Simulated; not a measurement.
All-electron atom: Mo9+ in [Ar] 3d10 4s1 4p4 (not the ground configuration). Method: scalar-relativistic Kohn-Sham, PBEsol, spin-polarised, spherical densities, finite nucleus; open shells are filled with parallel spins first (spin-orbit coupling, left out, can overturn this in heavy ions); Fermi nuclear charge, rms radius 4.4091 fm; computed with a radial shooting solver on a logarithmic mesh with Libxc functionals.

Unscreened Slater integrals over Kohn-Sham orbitals (cm^-1). They are taken over the spin-up orbitals.

\begin{tabular}{lr}
integral & value \\ \hline
F0(4p,4p) & 182530 \\
F2(4p,4p) & 97266 \\
F0(4p,4s) & 187870 \\
G1(4p,4s) & 128850 \\
F0(4p,3d) & 233210 \\
F2(4p,3d) & 59424 \\
G1(4p,3d) & 19859 \\
G3(4p,3d) & 19337 \\
F0(4p,3p) & 231910 \\
F2(4p,3p) & 61261 \\
G0(4p,3p) & 16253 \\
G2(4p,3p) & 19452 \\
F0(4s,4s) & 193880 \\
F0(4s,3d) & 244660 \\
G2(4s,3d) & 21919 \\
F0(4s,3p) & 243270 \\
G1(4s,3p) & 21098 \\
F0(3d,3d) & 485340 \\
F2(3d,3d) & 239430 \\
F4(3d,3d) & 152200 \\
F0(3d,3p) & 469450 \\
F2(3d,3p) & 227010 \\
G1(3d,3p) & 265260 \\
G3(3d,3p) & 168560 \\
F0(3p,3p) & 461000 \\
F2(3p,3p) & 232090 \\
\end{tabular}

Derived for the open shells (J is the average intra-shell exchange parameter used in DFT+U). 4p: J = F2/5 = 19450 cm^-1.

Timing: the run behind this needed 0.23 s (wall time) on one thread (processor not recorded).
